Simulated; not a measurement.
Problem. Isoelectronic series with 19 electrons, all held in the configuration [Ar] 3d1, which need not be the ground one along the series. Calculated with a radial shooting solver on a logarithmic mesh with Libxc functionals: scalar-relativistic Kohn-Sham, r2SCAN, spin-polarised, spherical densities, finite nucleus; open shells are filled with parallel spins first (spin-orbit coupling, left out, can overturn this in heavy ions); meta-GGA in the generalised Kohn-Sham scheme; Fermi nuclear charge, rms radius of each element as measured or else 0.836 A^(1/3) + 0.57 fm. Total energies (hartree) and orbital eigenvalues (hartree):

| ion | E (hartree) | 3d up | 3p down | 3p up | 3s down |
|---|---|---|---|---|---|
| Np74+ | -22171.0919 | -339.6732 | -368.1400 | -368.5780 | -408.6122 |
| Pu75+ | -22735.5060 | -348.6211 | -378.0239 | -378.4679 | -420.4562 |
| Am76+ | -23310.6730 | -357.6893 | -388.0574 | -388.5075 | -432.5598 |
| Cm77+ | -23896.7530 | -366.8782 | -398.2416 | -398.6979 | -444.9285 |
| Bk78+ | -24492.8274 | -376.1887 | -408.5782 | -409.0407 | -457.5471 |
| Cf79+ | -25099.4247 | -385.6207 | -419.0682 | -419.5369 | -470.4279 |
| Fm81+ | -26345.7945 | -404.8504 | -440.5125 | -440.9938 | -497.0165 |
| Md82+ | -26986.1562 | -414.6486 | -451.4690 | -451.9567 | -510.7409 |
| No83+ | -27638.2560 | -424.5693 | -462.5834 | -463.0776 | -524.7613 |
| Lr84+ | -28301.8755 | -434.6131 | -473.8572 | -474.3578 | -539.0759 |
| Rf85+ | -28978.2683 | -444.7800 | -485.2911 | -485.7982 | -553.7129 |
| Db86+ | -29667.2901 | -455.0702 | -496.8865 | -497.4002 | -568.6725 |
| Sg87+ | -30369.2703 | -465.4842 | -508.6449 | -509.1651 | -583.9646 |

Estimate the row of Es80+.

Solution. E (hartree) -25717.1327; 3d up -395.1745; 3p down -429.7125; 3p up -430.1875; 3s down -483.5846.

Cost: 14 timed runs behind this took 0.13 to 0.14 s of wall time each (median 0.13 s), on one thread (processor not recorded).
